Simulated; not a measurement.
Start from `C[CH2][AlH][CH3]` and change one atom or group to get `C[CH2][AlH][Br]`.

PBE0-D4/def2-TZVP geometries, multiplicity 1. Each molecule was computed in one conformer, which needn't be the lowest.

Scalar relativity is left out up to krypton.

```tsv
property	`C[CH2][AlH][CH3]`
size of the dipole moment (B3LYP/def2-TZVPP) / D	0.60
HOMO–LUMO gap (ωB97M-V/def2-TZVPP) / eV	10.22
HOMO energy (PBE/def2-TZVPP) / eV	-6.06
HOMO–LUMO gap (PBE0/def2-TZVPP) / eV	6.47
HOMO energy (PBE0/def2-TZVPP) / eV	-7.30
LUMO energy (B3LYP/def2-TZVPP) / eV	-1.06
```

**Question.** Give the same properties after the change, and the shifts. (Best estimate.)

**Answer.** The program gave:
```csv
property,`C[CH2][AlH][Br]`,shift
size of the dipole moment (B3LYP/def2-TZVPP) / D,1.91,1.31
HOMO–LUMO gap (ωB97M-V/def2-TZVPP) / eV,10.30,0.08
HOMO energy (PBE/def2-TZVPP) / eV,-6.52,-0.46
HOMO–LUMO gap (PBE0/def2-TZVPP) / eV,6.51,0.04
HOMO energy (PBE0/def2-TZVPP) / eV,-7.75,-0.45
LUMO energy (B3LYP/def2-TZVPP) / eV,-1.45,-0.39
```

The zero-point energy changes by -88.5 kJ/mol with -9 modes. Dipoles are sizes alone; their direction can turn.

B3LYP here is the variant with VWN-RPA as its local correlation; programs differ in this.

Spin–orbit coupling is left out; it splits and shifts lone-pair levels of the heavy atoms by tenths of an eV.

Positive LUMOs are unbound, so they and the gaps depend on the basis.

Wall times of runs on species here (10 to 13 atoms): PBE0-D4/def2-TZVPP single point (2 runs), 1.6 to 2 s each; B97M-V/def2-TZVPP single point (2 runs), 3.9 to 5.5 s each; PBE0-D4/def2-TZVP relaxation (2 runs), 15 to 31 s each; PBE0-D4/def2-TZVP vibrational analysis (2 runs), 74 s to 2 min each. They ran on 4 threads of Intel Xeon at 2.8 GHz (where recorded). Some hosts were shared with other jobs. The program was a development build.
